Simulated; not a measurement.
def2 core potentials replace the inner electrons of Sn.

# football cage [(HSn)11(benzylSn)O14(OH)6]2+, six-coordinate site (charge 2, multiplicity 1)

The numbers are results of an electronic-structure code with PBE0-D3(BJ)/def2-SVP // PBE-D3(BJ)/def2-SVP, not measurements.

| Quantity | Result |
|---|---|
| HOMO | -11.27 eV |
| LUMO | -7.34 eV |
| HOMO–LUMO gap | 3.93 eV |
| vertical electron affinity (Delta-SCF) | 6.34 eV |
| total energy | -4354.5376 Ha |

```xyz
63

Sn     2.0557    -0.2095    -0.6133
Sn     0.6762     2.7676    -0.3047
Sn    -2.5555     3.0752    -0.8328
Sn    -4.4642     0.4338    -0.4020
Sn    -3.1036    -2.5419    -0.7387
Sn     0.1272    -2.8494    -0.2184
O      1.4162     1.2119     0.8367
O     -1.1141     3.0381     0.7349
O     -3.5268     1.9370     0.6932
O     -3.8305    -1.1876     0.7442
O     -1.6740    -2.7403     0.8347
O      1.1635    -1.4424     0.8862
Sn     0.6806    -0.0221     2.4440
Sn    -2.0969     1.9575     2.3106
Sn    -2.4325    -1.4295     2.3677
O     -1.2639     0.1517     1.5614
O     -0.1948     1.7702     3.3338
O     -3.1503     0.3652     3.3303
O     -0.5744    -1.4763     3.4729
O      1.4120     1.4134    -1.7828
O     -0.7546     2.9614    -1.8757
O     -3.6192     1.6584    -1.9309
O     -3.8749    -0.9809    -1.8848
O     -1.3197    -2.8122    -1.7807
O      1.1056    -1.7113    -1.7327
Sn     0.0229     1.6563    -3.4020
Sn    -3.0860     0.2472    -3.4701
Sn    -0.3101    -1.7330    -3.3491
O     -1.1543     0.0720    -2.5947
O     -1.8654     1.7317    -4.4470
O     -2.1888    -1.4876    -4.3826
O      0.7310    -0.1405    -4.3660
H      3.7507    -0.3784    -0.7278
H      1.6541     4.1629    -0.1680
H     -3.2593     4.6209    -1.0234
H     -6.1632     0.5985    -0.3132
H     -4.0934    -3.9280    -0.8794
H      0.8153    -4.4040    -0.0329
H     -2.7294     3.2655     3.2260
H     -3.2939    -2.5768     3.3119
H     -0.0776     2.0359     4.2668
H     -3.9681     0.4512     3.8578
H     -0.2763    -2.2219     4.0286
H      0.8720     2.7986    -4.3624
H     -4.4737     0.3649    -4.4734
H      0.3025    -3.0491    -4.2660
H     -2.1358     2.3643    -5.1397
H     -2.5431    -2.0299    -5.1129
H      1.5363    -0.2276    -4.9116
C      2.5709    -0.1844     3.5417
C      3.7250    -0.3140     2.5965
C      4.1714    -1.5851     2.1666
C      5.2716    -1.7063     1.3048
C      5.9414    -0.5577     0.8475
C      5.5003     0.7127     1.2574
C      4.3999     0.8335     2.1191
H      2.4505    -1.0625     4.2044
H      2.6192     0.7342     4.1572
H      3.6615    -2.4902     2.5313
H      5.6202    -2.7049     1.0010
H      6.8158    -0.6532     0.1867
H      6.0291     1.6158     0.9171
H      4.0695     1.8314     2.4468
```
Charge +2, spin multiplicity 1.
